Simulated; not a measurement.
Results of a calculation; reference values are marked as such.
The francium ion Fr4+, configuration [Hg] 6p3.

Code: a radial shooting solver on a logarithmic mesh with Libxc functionals. Model: scalar-relativistic Kohn-Sham, PBEsol, spin-polarised, spherical densities, finite nucleus; open shells are filled with parallel spins first (spin-orbit coupling, left out, can overturn this in heavy ions); Fermi nuclear charge, rms radius 5.6951 fm.

Energy parts (Ry):
part                        energy
total                  -48477.2747
kinetic                 55757.7472
electron-nucleus      -121490.5517
Hartree                 18096.2944
exchange-correlation     -840.7646

Orbitals (lengths in bohr, moments of r in powers of bohr; <r^-3> diverges for s and p1/2):
\begin{tabular}{lrrrrrr}
orbital & occ. & eigenvalue (Ry) & <r^-3> & <r^2> & <r> & <1/r> \\ \hline
1s up & 1 & -7446.633 & - & 0.0003058 & 0.01481 & 111.3 \\
1s down & 1 & -7446.625 & - & 0.0003058 & 0.01481 & 111.3 \\
2s up & 1 & -1364.928 & - & 0.004602 & 0.06224 & 26.20 \\
2s down & 1 & -1364.924 & - & 0.004602 & 0.06224 & 26.20 \\
2p up & 3 & -1155.006 & 37570 & 0.004006 & 0.05719 & 22.50 \\
2p down & 3 & -1155.001 & 37570 & 0.004006 & 0.05720 & 22.50 \\
3s up & 1 & -338.9567 & - & 0.02950 & 0.1605 & 9.694 \\
3s down & 1 & -338.9521 & - & 0.02950 & 0.1605 & 9.694 \\
3p up & 3 & -279.7621 & 8916 & 0.03104 & 0.1635 & 8.637 \\
3p down & 3 & -279.7569 & 8916 & 0.03104 & 0.1635 & 8.637 \\
3d up & 5 & -223.7782 & 1039 & 0.02576 & 0.1484 & 8.064 \\
3d down & 5 & -223.7734 & 1039 & 0.02576 & 0.1484 & 8.064 \\
4s up & 1 & -84.24648 & - & 0.1384 & 0.3503 & 4.207 \\
4s down & 1 & -84.23908 & - & 0.1384 & 0.3503 & 4.207 \\
4p up & 3 & -64.85934 & 2270 & 0.1598 & 0.3752 & 3.747 \\
4p down & 3 & -64.85142 & 2270 & 0.1598 & 0.3752 & 3.747 \\
4d up & 5 & -43.80878 & 237.8 & 0.1765 & 0.3914 & 3.380 \\
4d down & 5 & -43.80000 & 237.8 & 0.1765 & 0.3914 & 3.380 \\
4f up & 7 & -20.95241 & 51.12 & 0.1863 & 0.3971 & 3.019 \\
4f down & 7 & -20.94291 & 51.13 & 0.1862 & 0.3970 & 3.020 \\
5s up & 1 & -19.26546 & - & 0.6280 & 0.7494 & 1.843 \\
5s down & 1 & -19.24539 & - & 0.6278 & 0.7494 & 1.843 \\
5p up & 3 & -13.52409 & 487.3 & 0.8054 & 0.8467 & 1.591 \\
5p down & 3 & -13.50312 & 487.7 & 0.8033 & 0.8458 & 1.592 \\
5d up & 5 & -7.19658 & 38.66 & 1.208 & 1.030 & 1.277 \\
5d down & 5 & -7.15545 & 39.11 & 1.189 & 1.022 & 1.284 \\
6s up & 1 & -4.92812 & - & 3.155 & 1.685 & 0.7711 \\
6s down & 1 & -4.74587 & - & 3.106 & 1.670 & 0.7821 \\
6p up & 3 & -3.56897 & 81.40 & 4.457 & 2.001 & 0.6390 \\
6p down & 0 & -3.35847 & 82.65 & 4.489 & 2.005 & 0.6406 \\
\end{tabular}

The highest occupied level is 6p up at -48.558 eV. Spin moment in Bohr magnetons: 3.

Cost: the calculation behind this took 0.23 s on one thread (processor not recorded).
